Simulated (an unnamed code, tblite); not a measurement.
Spin states of CoCl tetraazaporphyrin (C₁₆H₈ClCoN₈), formally d⁶, each relaxed with PBE-D4/def2-SVP in the unnamed code. Electronic energies in the gas phase.

The xTB rows come from tblite. B3LYP takes the VWN-RPA correlation. Correlated methods freeze 34 core orbitals; core or outer-core shells of Co are correlated, in sets that lack core-valence functions. The rows differ in basis, and correlated rows in double-zeta sets carry the largest basis error. Single mean-field runs in def2-TZVP are fitted with def2-universal-jkfit. HOMO above LUMO, or a gap near zero within one spin, warns that the state may not be the lowest or that an electron is smeared out.

Singlet geometry (C4v within 0.1 Å):

```xyz
34

C    -3.345   -1.875   -1.674
C    -3.340   -0.727   -2.414
C    -2.233    0.081   -1.927
N    -1.933    1.262   -2.448
C    -0.918    1.977   -1.988
C    -0.565    3.275   -2.543
C     0.530    3.714   -1.853
C     0.850    2.687   -0.874
N     1.878    2.792   -0.045
C     2.149    1.841    0.836
C     3.271    1.930    1.758
C     3.265    0.782    2.498
C     2.139   -0.013    2.032
N     1.857   -1.206    2.534
C     0.827   -1.911    2.090
C     0.496   -3.225    2.620
C    -0.598   -3.665    1.930
C    -0.940   -2.621    0.975
N    -1.952   -2.738    0.129
C    -2.241   -1.774   -0.733
N    -1.590   -0.562   -0.883
N    -0.076   -1.547    1.106
N     1.453    0.661    1.036
N    -0.060    1.646   -0.954
H    -4.014   -2.741   -1.721
H    -4.004   -0.407   -3.224
H    -1.121    3.749   -3.359
H     1.104    4.641   -1.957
H     3.949    2.789    1.794
H     3.936    0.456    3.300
H     1.063   -3.706    3.424
H    -1.160   -4.600    2.021
Co    0.011   -0.008   -0.012
Cl    1.314   -0.958   -1.473
```

Triplet geometry:

```csv
atom,x (Å),y (Å),z (Å)
C1,0.877,-4.101,0.084
C2,0.909,-3.895,-1.264
C3,0.612,-2.483,-1.481
N4,0.527,-1.953,-2.693
C5,0.203,-0.678,-2.864
C6,0.134,-0.063,-4.178
C7,-0.175,1.257,-3.983
C8,-0.295,1.454,-2.550
N9,-0.548,2.642,-2.016
C10,-0.625,2.801,-0.702
C11,-0.961,4.082,-0.089
C12,-0.994,3.876,1.259
C13,-0.679,2.467,1.477
N14,-0.663,1.923,2.685
C15,-0.426,0.628,2.851
C16,-0.371,0.010,4.164
C17,-0.061,-1.310,3.969
C18,0.075,-1.504,2.537
N19,0.416,-2.672,2.008
C20,0.561,-2.816,0.698
N21,0.413,-1.847,-0.273
N22,-0.180,-0.318,1.872
N23,-0.451,1.839,0.271
N24,-0.089,0.257,-1.888
H25,1.030,-5.019,0.661
H26,1.095,-4.599,-2.082
H27,0.318,-0.614,-5.107
H28,-0.309,2.063,-4.712
H29,-1.152,4.991,-0.669
H30,-1.219,4.571,2.075
H31,-0.545,0.562,5.094
H32,0.083,-2.114,4.699
Co33,0.140,0.032,0.008
Cl34,2.348,0.530,0.138
```

Quintet geometry (C4v within 0.1 Å):

Cartesian coordinates in Å:
```
C -2.560 -0.636 -3.284
C -1.669 -1.654 -3.496
C -0.692 -1.593 -2.412
N 0.340 -2.429 -2.318
C 1.249 -2.335 -1.349
C 2.413 -3.213 -1.263
C 3.132 -2.812 -0.169
C 2.412 -1.686 0.419
N 2.846 -1.029 1.494
C 2.204 0.025 1.994
C 2.695 0.784 3.140
C 1.804 1.803 3.352
C 0.763 1.670 2.337
N -0.261 2.516 2.234
C -1.179 2.412 1.275
C -2.279 3.360 1.121
C -2.998 2.959 0.027
C -2.342 1.762 -0.493
N -2.767 1.116 -1.577
C -2.134 0.052 -2.068
N -1.005 -0.554 -1.562
N -1.249 1.455 0.287
N 1.031 0.583 1.535
N 1.275 -1.426 -0.314
H -3.433 -0.338 -3.876
H -1.634 -2.394 -4.304
H 2.620 -4.019 -1.977
H 4.071 -3.209 0.232
H 3.617 0.540 3.681
H 1.818 2.595 4.109
H -2.439 4.217 1.785
H -3.890 3.407 -0.424
Co -0.286 -0.315 0.304
Cl -1.474 -1.613 1.559
```

Run but left out: HF/STO-3G (singlet: restricted singlet, unstable in another Hartree–Fock run and untested here); HF/def2-SVP, MP2/def2-SVP (singlet: restricted singlet, unstable towards broken spin symmetry).

Only these spin states were relaxed.

```tsv
level	triplet − singlet (kcal/mol)	quintet − singlet (kcal/mol)	lowest of these	remarks
GFN2-xTB	19.5	59.2	singlet	–
LDA (SPW92)/def2-TZVP	10.7	37.1	singlet	gap within one spin near zero (triplet), restricted SCF unstable in HF (singlet)
r2SCAN-D4/def2-TZVP	4.8	16.1	singlet	restricted SCF unstable in HF (singlet)
r2SCANh-D4/def2-TZVP	2.5	10.0	singlet	restricted SCF unstable in HF (singlet)
```

**Question.** Estimate the rows for PBE-D4/def2-TZVP, B3LYP-D4/def2-TZVP, PBE0-D4/def2-TZVP, RPA@PBE/def2-SVP.

**Answer.** 
```
             level  triplet − singlet (kcal/mol)  quintet − singlet (kcal/mol)  lowest of these                                  remarks
  PBE-D4/def2-TZVP                           7.0                          25.9          singlet  restricted SCF unstable in HF (singlet)
B3LYP-D4/def2-TZVP                           3.7                          15.0          singlet  restricted SCF unstable in HF (singlet)
 PBE0-D4/def2-TZVP                           1.2                           9.1          singlet  restricted SCF unstable in HF (singlet)
  RPA@PBE/def2-SVP                           6.8                          14.1          singlet  restricted SCF unstable in HF (singlet)
```

The xTB methods have no term that favours high spin, so they put low spin too low.

**Question.** How do the metal–ligand distances follow the spin state?

**Answer.** 
```
  state  donor atoms  mean metal–ligand distance (Å)  range (Å)  Mulliken spin on the metal (PBE0)
singlet            5                           1.959  1.90–2.18                                  0
triplet            5                           1.990  1.92–2.27                               1.70
quintet            5                           2.043  2.01–2.16                               2.99
```

⟨S²⟩ at PBE0-D4/def2-SVP: singlet 0.00 (pure 0.00).

Cost: 27 timed runs behind this (inputs of 34 atoms), on 1 to 2 threads of AMD EPYC 7R13, plus one NVIDIA H100 GPU for 24 of the runs. Of these: PBE-D4/def2-TZVP single point in the unnamed code (3 runs), 11 to 20 s each on one NVIDIA H100 GPU, with 2 threads; B3LYP-D4/def2-TZVP single point in the unnamed code (3 runs), 8.5 to 49 s each on one NVIDIA H100 GPU, with 2 threads; PBE0-D4/def2-TZVP single point in the unnamed code (3 runs), 10 to 35 s each on one NVIDIA H100 GPU, with 2 threads; r2SCANh-D4/def2-TZVP single point in the unnamed code (3 runs), 14 to 35 s each on one NVIDIA H100 GPU, with 2 threads; PBE-D4/def2-SVP relaxation in the unnamed code (3 runs), 25 to 74 s each on one NVIDIA H100 GPU, with 2 threads. The times give a sense of scale, and aren't a controlled comparison. The hosts and some GPUs were shared, and the unnamed code was a development build.
